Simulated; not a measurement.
Problem. Name a neutral molecule of C, S, Si and H with size of the dipole moment (PBE/def2-TZVPP) between 1.40 and 1.70 D and HOMO energy (PBE0/def2-TZVPP) between -6.60 and -6.30 eV (PBE0-D4/def2-TZVP geometry).

Solution. `C[SiH]1C=CS1` (1.66 D, -6.36 eV); `[SiH3]C=S` (1.45 D, -6.49 eV); `CC#CS[SiH3]` (1.45 D, -6.56 eV); `C=C1C[SiH2]S1` (1.64 D, -6.45 eV); `C[SiH]([SiH3])C=S` (1.49 D, -6.35 eV); `[SiH3]C[SiH2]C=S` (1.41 D, -6.49 eV). Other molecules can fit too; these were computed, each in one conformer that needn't be the lowest.

Wall-clock times of runs on species here: PBE0-D4/def2-TZVP vibrational analysis (3 runs), 59 s to 4.1 min each. They ran on 2 to 4 threads of Arm Neoverse V1 or Arm Neoverse V2 (where recorded). Some shared hosts; development build.
